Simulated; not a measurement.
Results of a calculation; reference values are marked as such.
Th LVII, configuration [Ar] 3d10 4s2 4p4. Level of theory: scalar-relativistic Kohn-Sham, r2SCAN, spin-polarised, spherical densities, finite nucleus; open shells are filled with parallel spins first (spin-orbit coupling, left out, can overturn this in heavy ions); meta-GGA in the generalised Kohn-Sham scheme; Fermi nuclear charge, rms radius 5.7848 fm (a radial shooting solver on a logarithmic mesh with Libxc functionals).

Normalised radial functions P(r) = r R(r), r in bohr:

r            4p up  4p down
0.0007065   0.0067   0.0067
0.001005    0.0118   0.0118
0.00144     0.0211   0.0211
0.002048    0.0370   0.0370
0.002935    0.0654   0.0654
0.004173    0.1129   0.1129
0.005981    0.1937   0.1937
0.008505    0.3185   0.3185
0.01209     0.4989   0.4988
0.01733     0.7282   0.7282
0.02465     0.9253   0.9252
0.03533     0.9243   0.9241
0.05023     0.4908   0.4904
0.072      -0.4478  -0.4482
0.1024     -1.2850  -1.2847
0.1467     -0.9095  -0.9076
0.2086      0.8638   0.8656
0.2991      2.1373   2.1369
0.4252      1.4141   1.4143
0.6095      0.3096   0.3116
0.8667      0.0184   0.0187

4p up: eigenvalue -3574.9 eV, 2 radial nodes at r = 0.0616, 0.179 bohr, <r> = 0.311 bohr, 90 % of the charge inside 0.443 bohr. 4p down: eigenvalue -3559.3 eV, 2 radial nodes at r = 0.0616, 0.179 bohr, <r> = 0.311 bohr, 90 % of the charge inside 0.444 bohr.

Timing: the run behind this took 0.1 s on one thread (processor not recorded).
